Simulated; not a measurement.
Neutral lithium, configuration [He] 2s1.

Method: non-relativistic Kohn-Sham, AM05, spin-polarised, spherical densities, point nucleus; open shells are filled with parallel spins first; computed with a radial shooting solver on a logarithmic mesh with Libxc functionals.

Energy parts (eV):
| part | energy |
|---|---|
| total | -200.761 |
| kinetic | 198.523 |
| electron-nucleus | -462.280 |
| Hartree | 109.389 |
| exchange-correlation | -46.392 |

Orbitals (lengths in bohr, moments of r in powers of bohr; <r^-3> diverges for s and p1/2):
orbital,occ.,eigenvalue (eV),<r^-3>
1s up,1,-51.0021,-
1s down,1,-50.8404,-
2s up,1,-3.1506,-
2p up,0,-1.2893,0.06531

The highest occupied level is 2s up at -3.151 eV. The density falls to 0.001 e/bohr^3 at r = 4.18 bohr.

The run behind this took 0.11 s (wall time) on one thread (processor not recorded).
